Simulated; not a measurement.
Saddle point of C2H9FSi, closed shell (C₂H₈Si (C[SiH2]C) + HF → C₂H₇FSi (C[SiH](C)F) + H₂; bonds formed: Si1–F7, H2–H6; bonds broken: Si1–H2, H6–F7), PBE0-D4/def2-TZVP structure:

```json
{"atom": "Si1", "x (Å)": "0.1682", "y (Å)": "0.2767", "z (Å)": "0.4140"}
{"atom": "H2", "x (Å)": "1.6248", "y (Å)": "-0.5672", "z (Å)": "0.0418"}
{"atom": "C3", "x (Å)": "-0.5593", "y (Å)": "-1.4364", "z (Å)": "0.6940"}
{"atom": "C4", "x (Å)": "-0.5433", "y (Å)": "0.9699", "z (Å)": "-1.1553"}
{"atom": "H5", "x (Å)": "-0.1502", "y (Å)": "0.9877", "z (Å)": "1.6752"}
{"atom": "H6", "x (Å)": "1.9617", "y (Å)": "0.3308", "z (Å)": "0.1247"}
{"atom": "F7", "x (Å)": "1.7524", "y (Å)": "1.4884", "z (Å)": "0.3632"}
{"atom": "H8", "x (Å)": "-0.4481", "y (Å)": "-2.0842", "z (Å)": "-0.1789"}
{"atom": "H9", "x (Å)": "-1.6267", "y (Å)": "-1.3369", "z (Å)": "0.9170"}
{"atom": "H10", "x (Å)": "-0.0910", "y (Å)": "-1.9326", "z (Å)": "1.5477"}
{"atom": "H11", "x (Å)": "-0.2974", "y (Å)": "2.0249", "z (Å)": "-1.2743"}
{"atom": "H12", "x (Å)": "-0.1608", "y (Å)": "0.4263", "z (Å)": "-2.0226"}
{"atom": "H13", "x (Å)": "-1.6302", "y (Å)": "0.8526", "z (Å)": "-1.1469"}
```

Energies are electronic, without zero-point energy. Barriers and step energies count from the start structure reached by relaxing down the imaginary mode; all methods use the PBE0-D4 structures, on which another method's saddle can fall below an end. Computed with an electronic-structure code (basis: def2-TZVPP, with def2-QZVPP for the basis limit); correlated methods freeze the cores. B3LYP uses VWN-RPA correlation. Extrapolation: Hartree–Fock as exp(−7.88 √X), correlation as X^−2.97.

```tsv
method	barrier (eV)	step energy (eV)
SPW92	0.953	-0.989
PBE-D4	1.219	-1.067
BLYP-D4	1.331	-1.190
r2SCAN-D4	1.293	-1.220
B97M-V	1.433	-1.221
PBE0-D4	1.405	-1.086
B3LYP-D4	1.462	-1.197
r2SCAN0-D4	1.438	-1.199
BHLYP-D4	1.652	-1.236
CAM-B3LYP-D4	1.460	-1.218
wB97X-V	?	-1.192
wB97M-V	1.423	-1.203
B2PLYP	1.503	-1.215
PBE-QIDH	?	-1.149
RPA on PBE	1.539	-1.184
HF	?	-1.305
MP2	1.505	-1.213
CCSD	1.672	-1.181
CCSD(T)	1.572	-1.174
```

Fill in the withheld barriers. (To be estimated.)

The calculation gives: HF 2.131; PBE-QIDH 1.511; wB97X-V 1.468 eV. Each is the energy of the saddle less that of the start structure, by the same method.

For comparison, the barrier by CCSD(T) at an estimated basis limit (MP2 extrapolated from triple and quadruple zeta, plus CCSD(T) − MP2 in triple zeta) is 1.535 eV.

No T1 diagnostic of these runs exceeds 0.012.

For scale, one of the runs: CCSD(T)/def2-TZVPP, 261 basis functions, launched by `dft run in.yaml --threads 4 --pin off --events-out ev --progress --plain --max-ram 9574MiB`. Hardware: 4 CPU threads of an Arm Neoverse N1, shared host. Wall time 4 min; peak host memory 6.3 GiB.
